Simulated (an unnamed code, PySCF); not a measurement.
C4H8S, SMILES C1CCSC1. Atoms are numbered in the order given.

```xyz
13

C     -0.2735     0.7149     1.2732
C      0.2735    -0.7149     1.2732
C     -0.1406    -1.3400    -0.0609
S      0.0000     0.0000    -1.3280
C      0.1406     1.3400    -0.0609
H      0.1017     1.3057     2.1248
H     -1.3738     0.6898     1.3461
H     -0.1017    -1.3057     2.1248
H      1.3738    -0.6898     1.3461
H     -1.1820    -1.6968    -0.0283
H      0.5031    -2.1818    -0.3540
H      1.1820     1.6968    -0.0283
H     -0.5031     2.1818    -0.3540
```
Charge 0, spin multiplicity 1.

Coordinates come from a B3LYP-D3(BJ)/def2-SVP optimisation. Other conformers were not sampled.

Two levels are set side by side: PBE-D3(BJ)/def2-SVP (unnamed code) and B3LYP-D3(BJ)/def2-SVP (unnamed code). Each level has its own optimised geometry; the coordinates shown are those of the second. Frequencies come from the Hessian of PySCF at each geometry. Differences are taken from unrounded values.

```tsv
quantity	B3LYP-D3(BJ)	PBE-D3(BJ)	PBE-D3(BJ) minus B3LYP-D3(BJ)
mean bond length (Å)	1.316	1.321	0.006
bond C1–C2 (Å)	1.531	1.533	0.002
bond C1–C5 (Å)	1.530	1.532	0.001
bond C2–C3 (Å)	1.530	1.532	0.001
bond C3–S4 (Å)	1.850	1.851	0.001
bond S4–C5 (Å)	1.850	1.851	0.001
bond C1–H6 (Å)	1.102	1.110	0.008
bond C1–H7 (Å)	1.103	1.111	0.008
bond C2–H8 (Å)	1.102	1.110	0.008
bond C2–H9 (Å)	1.103	1.111	0.008
bond C3–H10 (Å)	1.101	1.110	0.009
bond C3–H11 (Å)	1.099	1.108	0.008
bond C5–H12 (Å)	1.101	1.110	0.009
bond C5–H13 (Å)	1.099	1.108	0.008
highest harmonic wavenumber (cm⁻¹)	3119	3055	-64
mean harmonic wavenumber (cm⁻¹)	1506	1467	-40
zero-point energy (kcal/mol)	71.06	69.20	-1.87
```

Exact exchange shortens and stiffens bonds; PBE has none. Differences between two approximate levels are no errors against the true value.
